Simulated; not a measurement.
Problem. The polonium ion Po27+, configuration [Kr] 4d10 4f11. Method: Dirac Kohn-Sham, PBE, spin-unpolarised, spherical densities, point nucleus; open shells are shared between the two j in proportion to 2j + 1; computed with a radial shooting solver on a logarithmic mesh with Libxc functionals. Some entries of the table are withheld. Estimate them.

orbital,occ.,eigenvalue (eV),<r> (bohr),<r^2> (bohr^2)
1s1/2,2,-93931.08,0.01553,0.0003352
2s1/2,2,-17596.11,0.06463,0.005012
2p1/2,2,-16944.08,0.05289,0.003514
2p3/2,4,-14485.47,0.06206,0.004692
3s1/2,2,-4866.624,0.1678,0.03236
3p1/2,2,(1),(2),0.02933
3p3/2,4,(3),(4),0.03555
3d3/2,4,-3540.658,0.1517,0.02699
3d5/2,6,-3423.428,0.1567,0.02867
4s1/2,2,-1703.775,0.3635,0.1491
4p1/2,2,-1574.767,(5),(6)
4p3/2,4,-1430.218,(7),(8)
4d3/2,4,-1220.980,(9),0.1762
4d5/2,6,-1193.022,(10),0.1845
4f5/2,4.71429,-922.1598,0.3879,0.1744
4f7/2,6.28571,-915.0108,0.3922,0.1781

Solution. 
(1) 3p1/2 eigenvalue (eV): -4572.742
(2) 3p1/2 <r> (bohr): 0.1584
(3) 3p3/2 eigenvalue (eV): -4018.318
(4) 3p3/2 <r> (bohr): 0.1750
(5) 4p1/2 <r> (bohr): 0.3628
(6) 4p1/2 <r^2> (bohr^2): 0.1496
(7) 4p3/2 <r> (bohr): 0.3943
(8) 4p3/2 <r^2> (bohr^2): 0.1763
(9) 4d3/2 <r> (bohr): 0.3917
(10) 4d5/2 <r> (bohr): 0.4011

Cost: the run behind this took 0.18 s (wall time) on one thread (processor not recorded).
